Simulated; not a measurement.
Reactions of C₃H₉FGeO (`CC[O][GeH]([CH3])[F]`).

Program: an electronic-structure code. Geometries: PBE0-D4/def2-TZVP. ΔE: electronic, gas phase. CCSD(T)/CBS is the MP2 limit (def2-TZVPP, def2-QZVPP) plus CCSD(T) − MP2 in def2-TZVPP, frozen cores. This one scheme is used for every species. For Br, Ge outer-core shells are correlated without core-valence functions, which leaves a few kJ/mol of doubt a bond. Scalar relativity is left out up to krypton. Each species was taken in one conformer, which may not be the lowest.

Order these by ΔE at CCSD(T)/CBS, lowest first. (Estimate.)
A. `CC[O][GeH]([CH3])[F]` → `[CH3][Ge][F]` + ethanol
B. `CC[O][GeH]([CH3])[F]` → `[CH3][GeH2][F]` + acetaldehyde
C. `CC[O][GeH]([CH3])[F]` + `CCC(C)C` → `CCC(C)(C)CC` + `[CH3][GeH]([OH])[F]`
D. `CC[O][GeH]([CH3])[F]` + HBr → `[CH3][GeH]([F])[Br]` + ethanol
E. `CC[O][GeH]([CH3])[F]` + H–F → `CC[O][GeH]([F])[F]` + CH₄

E (-0.67 eV), C (-0.49 eV), D (-0.39 eV), B (+1.43 eV), A (+1.64 eV).

Largest T1 diagnostic: 0.014, for `CC=O`.

Wall times of runs on species here: PBE0-D4/def2-TZVP vibrational analysis (10 runs), 1.2 s to 2.6 min each. They ran on 2 to 4 threads of various AMD EPYC and Arm Neoverse processors (where recorded), plus one NVIDIA H100 GPU for one of the runs. Some shared hosts and GPUs; development build.
